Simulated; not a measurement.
Consider the cleavage of the Si–Si bond: `F[SiH]([SiH3])[CH2][AlH2]` + H₂Se → `[SiH3][SeH]` + `F[SiH2][CH2][AlH2]`.

Computed with an electronic-structure code on PBE0-D4/def2-TZVP structures; ΔE is electronic, products minus reactants. CCSD(T)/CBS adds triple-zeta CCSD(T) − MP2 to the extrapolated MP2 energy (def2 sets, frozen cores). DFT in def2-TZVPP. B3LYP here is the variant with VWN-RPA as its local correlation; programs differ in this. For Se outer-core shells are correlated without core-valence functions, which leaves a few kJ/mol of doubt a bond. Scalar relativity is left out up to krypton. Each species was taken in one conformer, which may not be the lowest.

```json
{"level": "PBE0-D4", "ΔE (kJ/mol)": "-46.6", "difference from CCSD(T)/CBS": "15.3"}
{"level": "B3LYP-D4", "ΔE (kJ/mol)": "-57.4", "difference from CCSD(T)/CBS": "4.5"}
{"level": "B2PLYP", "ΔE (kJ/mol)": "-68.1", "difference from CCSD(T)/CBS": "-6.2"}
{"level": "PBE0", "ΔE (kJ/mol)": "-52.2", "difference from CCSD(T)/CBS": "9.7"}
{"level": "B3LYP", "ΔE (kJ/mol)": "-67.1", "difference from CCSD(T)/CBS": "-5.2"}
{"level": "MP2/def2-TZVPP", "ΔE (kJ/mol)": "-69.7", "difference from CCSD(T)/CBS": "-7.8"}
{"level": "SCS-MP2/def2-TZVPP", "ΔE (kJ/mol)": "-72.9", "difference from CCSD(T)/CBS": "-11.0"}
{"level": "CCSD(T)/def2-TZVPP", "ΔE (kJ/mol)": "-59.4", "difference from CCSD(T)/CBS": "2.5"}
{"level": "MP2/def2-QZVPP", "ΔE (kJ/mol)": "-71.4", "difference from CCSD(T)/CBS": "-9.5"}
{"level": "HF/CBS(def2)", "ΔE (kJ/mol)": "-93.7", "difference from CCSD(T)/CBS": "-31.8"}
{"level": "CCSD(T)/CBS", "ΔE (kJ/mol)": "-61.9", "difference from CCSD(T)/CBS": "0"}
```

Largest T1 diagnostic among the species: 0.012.

From PBE to PBE0 (25 % exact exchange), in def2-TZVPP and without D4, ΔE moves by −7.1 kJ/mol. The D4 term adds +9.8 kJ/mol with B3LYP and +5.6 kJ/mol with PBE0; it sums over pairs of atoms, weighted by their polarisabilities, and B3LYP, whose exchange is more repulsive, gets the larger term. In def2-TZVPP, CCSD(T) changes the Hartree–Fock value by +33.7 kJ/mol (the triples alone add +4.6 kJ/mol) and MP2 changes it by +23.4 kJ/mol.

CCSD(T)/CBS has its own doubt, a few kJ/mol and more with outer-core shells, so smaller differences from it don't rank the levels.

Wall-clock times of runs on species here (3 to 13 atoms): PBE0-D4/def2-TZVPP single point (4 runs), 0.56 to 6 s each on 2 to 4 threads; B3LYP-D4/def2-TZVPP single point (4 runs), 0.81 to 9 s each on 2 to 4 threads; CCSD(T)/def2-QZVPP single point, 7.5 s on 2 threads; MP2/def2-QZVPP single point (3 runs), 7.5 to 40 s each on 2 to 4 threads; PBE0-D4/def2-TZVP vibrational analysis (3 runs), 4.5 s to 2.9 min each on 2 threads; CCSD(T)/def2-TZVPP single point (4 runs), 1.4 s to 5.5 min each on 2 to 4 threads. They ran on AMD EPYC 7R13 or Arm Neoverse V1 (where recorded). Some hosts were shared, and the program was a development build.
